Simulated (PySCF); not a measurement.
Isomers of CH13NOSi5.

All values: PBE0/pcSseg-1 (PySCF) at GFN2-xTB geometries, gas phase, one conformer each.

Question: Rank by LUMO energy, highest first.
A. `[SiH3:1][O:2][Si@H:3]1[SiH2:4][CH2:5][SiH2:6][N:7]1[SiH3:8]` with Si1–O2–Si3–Si4 -92°, O2–Si3–Si4–C5 118°, Si3–Si4–C5–Si6 7°, Si4–C5–Si6–N7 -13°, C5–Si6–N7–Si8 -165°
B. `[CH3:1][Si@@H:2]1[SiH2:3][N:4]([SiH3:5])[Si@H:6]1[O:7][SiH3:8]` with N4–Si6–O7–Si8 7°
C. `[CH3:1][SiH2:2][Si@H:3]1[O:4][SiH2:5][SiH2:6][N:7]1[SiH3:8]` with C1–Si2–Si3–O4 156°

Answer: A (-0.40 eV), C (-0.74 eV), B (-0.86 eV).

All values together:

```csv
SMILES,μ (D),HOMO (eV),LUMO (eV),lowest IAO charge (e),highest IAO charge (e),lowest Hirshfeld charge (e),highest Hirshfeld charge (e)
C[SiH2][Si@H]1O[SiH2][SiH2]N1[SiH3],0.96,-7.19,-0.74,-1.036 (N),+0.973 (Si),-0.351 (N),+0.355 (Si)
[SiH3]O[Si@H]1[SiH2]C[SiH2]N1[SiH3],0.82,-7.47,-0.40,-1.039 (N),+0.955 (Si),-0.349 (N),+0.388 (Si)
[SiH3]N([SiH3])[Si@@H]1O[SiH2]C[SiH2]1,1.21,-7.21,-0.41,-1.049 (N),+1.004 (Si),-0.352 (N),+0.403 (Si)
C[Si@@H]1[SiH2]N([SiH3])[Si@H]1O[SiH3],1.14,-7.36,-0.86,-1.024 (N),+0.952 (Si),-0.350 (N),+0.385 (Si)
```

Conformers: `[CH3:1][SiH2:2][Si@H:3]1[O:4][SiH2:5][SiH2:6][N:7]1[SiH3:8]` with C1–Si2–Si3–O4 156°; `[SiH3:1][O:2][Si@H:3]1[SiH2:4][CH2:5][SiH2:6][N:7]1[SiH3:8]` with Si1–O2–Si3–Si4 -92°, O2–Si3–Si4–C5 118°, Si3–Si4–C5–Si6 7°, Si4–C5–Si6–N7 -13°, C5–Si6–N7–Si8 -165°; `[SiH3:1][N:2]([SiH3:3])[Si@@H:4]1[O:5][SiH2:6][CH2:7][SiH2:8]1` with Si1–N2–Si4–O5 -170°, N2–Si4–O5–Si6 -124°, Si4–O5–Si6–C7 -3°, O5–Si6–C7–Si8 10°, Si6–C7–Si8–Si4 -11°; `[CH3:1][Si@@H:2]1[SiH2:3][N:4]([SiH3:5])[Si@H:6]1[O:7][SiH3:8]` with N4–Si6–O7–Si8 7°.

Run times: 4 timed runs behind this (PBE0/pcSseg-1 NMR shielding; inputs of 21 atoms) needed 45 to 73 s of wall time each, on one thread of Arm Neoverse V1 or Arm Neoverse V2. The hosts were shared with other jobs, which can slow a run.
